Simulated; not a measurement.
Values are calculated unless marked as measured or tabulated.
Kinetic energies: the exact non-interacting value of the Kohn-Sham orbitals and orbital-free approximations, as 100 (|E| - |E exact|)/|E exact|, negative where the magnitude is too small. Species: Rf2+ [Rn] 5f14 7s2; Zn [Ar] 3d10 4s2; Al+ [Ne] 3s2. Code: a radial shooting solver on a logarithmic mesh with Libxc functionals. Model: non-relativistic Kohn-Sham, exchange-only B88, spin-polarised, spherical densities, point nucleus. Every spin shell is full or empty, so the densities are truly spherical. Functionals are evaluated on that one density, not self-consistently.

functional,Rf2+,Zn,Al+
exact (hartree),34336.1,1778.12,241.686
Thomas-Fermi,-4.23,-6.36,-7.73
von Weizsacker,-67.60,-50.66,-35.24
TF + vW/5,+2.25,+3.51,+5.22
APBEK,+0.06,-0.02,+0.25
Perdew 92,-0.62,-0.86,-0.52
Thakkar,-0.84,-0.56,-0.02
Pearson,-0.76,-1.29,-1.85
Ernzerhof,-0.45,-0.49,+0.18

Time and hardware: 3 timed runs behind this needed 0.18 to 0.52 s of wall time each, on one thread (processor not recorded).
